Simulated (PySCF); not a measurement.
C$_{4}$H$_{4}$BrCl, singlet, geometry from GFN2-xTB.

The PySCF input:
```python
from pyscf import gto, scf

mol = gto.Mole()
mol.atom = '''
    C    -2.50810834    0.17415188   -0.34789978
    C    -1.31606132    0.06729817   -0.92270041
    C    -0.05009635   -0.00383232   -0.23163081
    Br   -0.06439869    0.05924107    1.67429484
    C     1.15615262   -0.11141986   -0.79670789
    Cl    1.39747025   -0.18444310   -2.49249134
    H    -2.62843185    0.21786586    0.72210365
    H    -3.40732141    0.22151141   -0.93601503
    H    -1.22553248    0.02555198   -1.99994113
    H     2.06692598   -0.16002109   -0.22048080
'''
mol.basis = 'sto-3g'
mol.verbose = 4
mol.max_memory = 1800
mol.build()

mf = scf.RHF(mol)
mf = mf.density_fit(auxbasis='def2-universal-jkfit')
mf.kernel()
```

Problem. What does this run give for the total energy, number of basis functions, Mulliken (on the basis functions themselves) charges in atom order, HOMO energy, nuclear repulsion energy?

Solution. 
- total energy: -3151.1122 Eh
- number of basis functions: 51
- Mulliken (on the basis functions themselves) charges in atom order: C1 -0.11, C2 -0.07, C3 -0.03, Br4 0.01, C5 -0.04, Cl6 -0.12, H7 0.08, H8 0.08, H9 0.09, H10 0.11
- HOMO energy: -7.45 eV
- nuclear repulsion energy: 446.1395 Eh
